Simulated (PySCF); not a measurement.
Geometry:
```csv
atom,x (Å),y (Å),z (Å)
In1,1.235,2.079,0.774
H2,2.976,2.103,0.801
H3,0.375,3.591,0.705
C4,0.146,0.190,0.765
C5,-0.193,-0.295,-0.646
C6,-0.963,-1.610,-0.657
H7,-0.780,0.323,1.350
H8,0.751,-0.567,1.291
H9,0.732,-0.419,-1.238
H10,-0.785,0.470,-1.180
H11,-1.917,-1.513,-0.115
H12,-1.191,-1.941,-1.683
H13,-0.386,-2.410,-0.167
```

PySCF calculation with shieldings: GIAO KT2/pcSseg-1 (def2-TZVP on In) and PBE0-D3(BJ)/def2-SVP geometry; scalar relativity only through the core potential, one conformer, in vacuum, averaged over atoms made equivalent by symmetry, fast rotation or ring inversion.

δ = σ(ref) − σ, references computed at the same level: TMS for 13C (σref 183.22), 1H (σref 31.18).

```csv
atoms,nucleus,count,δ (ppm)
H7/H8,1H,2,?
H2/H3,1H,2,?
H9/H10,1H,2,1.48
C4,13C,1,26.6
C6,13C,1,22.3
C5,13C,1,21.8
H11/H12/H13,1H,3,1.08
```

Estimate the values marked ?.

## Answers


- H2/H3: 6.92 ppm, hydrogen on a In bonded to C
- H7/H8: 1.35 ppm, hydrogen on a carbon bonded to C, In

In is described by an effective core potential, so it has no shielding of its own here; spin–orbit effects on the atoms bonded to it, which can be large, are absent, and the values of these neighbours are rough. Shifts are as computed, not scaled to solution data. Of 1211 compounds with measured shifts, 218 miss one by over three times the rms of a fit or turn the order of signals round; such compounds aren't used in these exercises.

Run time: the KT2/pcSseg-1 In:def2-TZVP NMR shielding run behind this (13 atoms in its input) took 14 s of wall time on one thread (processor not recorded).
